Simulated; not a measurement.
Two members of one family (Series BX3), computed with an electronic-structure code in the gas phase. The two geometries come from different levels. Binding counts from free atoms in the multiplicity of their measured ground term, without zero-point energy. The structures are stationary points that may keep the symmetry of their start.

First: BF3 (singlet, charge 0, PBE-D4/def2-TZVP geometry).

```
atom   x (Å)   y (Å)   z (Å)
  B1   0.000   0.000   0.000
  F2  -0.915  -0.176   0.943
  F3   1.130   0.633   0.283
  F4  -0.215  -0.457  -1.226
```

```tsv
level	HOMO (eV)	LUMO (eV)	gap (eV)	binding per atom (eV)
PBE-D4/def2-SVP	-9.67	-0.30	9.36	5.37
revPBE-D4/def2-TZVP	-9.92	-0.36	9.55	5.04
BLYP-D4/def2-TZVP	-9.96	-0.50	9.46	5.11
HSE06-D4/def2-TZVP	-11.82	0.05	11.88	5.06
ωB97X-V/def2-TZVP	-14.79	2.17	16.97	5.06
```

Second: BBr3 (singlet, charge 0, PBE0-D4/def2-SVP geometry).

```xyz
4

B     0.000   -0.001    0.000
Br    1.517    1.143    0.025
Br   -0.936   -0.371    1.610
Br   -0.581   -0.770   -1.636
```

What does the change do? Estimate second minus first.


| level | Δ HOMO (eV) | Δ LUMO (eV) | Δ gap (eV) | Δ binding per atom (eV) |
| --- | --- | --- | --- | --- |
| PBE-D4/def2-SVP | 2.83 | -2.43 | -5.26 | -2.13 |
| revPBE-D4/def2-TZVP | 2.96 | -2.47 | -5.43 | -1.98 |
| BLYP-D4/def2-TZVP | 3.14 | -2.23 | -5.37 | -2.14 |
| HSE06-D4/def2-TZVP | 3.91 | -2.54 | -6.45 | -1.97 |
| ωB97X-V/def2-TZVP | 4.14 | -2.14 | -6.28 | -2.06 |

Cost: 16 timed runs behind this (inputs of 4 atoms) took 0.7 to 11 s of wall time each (median 2.5 s), on 2 threads of Intel Xeon Platinum 8259CL or Intel Xeon Platinum 8488C. For example: PBE-D4/def2-SVP single point (2 runs), 0.7 to 1.1 s each; PBE-D4/def2-TZVP relaxation, 10 s. The times give a sense of scale, and aren't a controlled comparison. The hosts were shared, so the times are rough. The program was a development build.
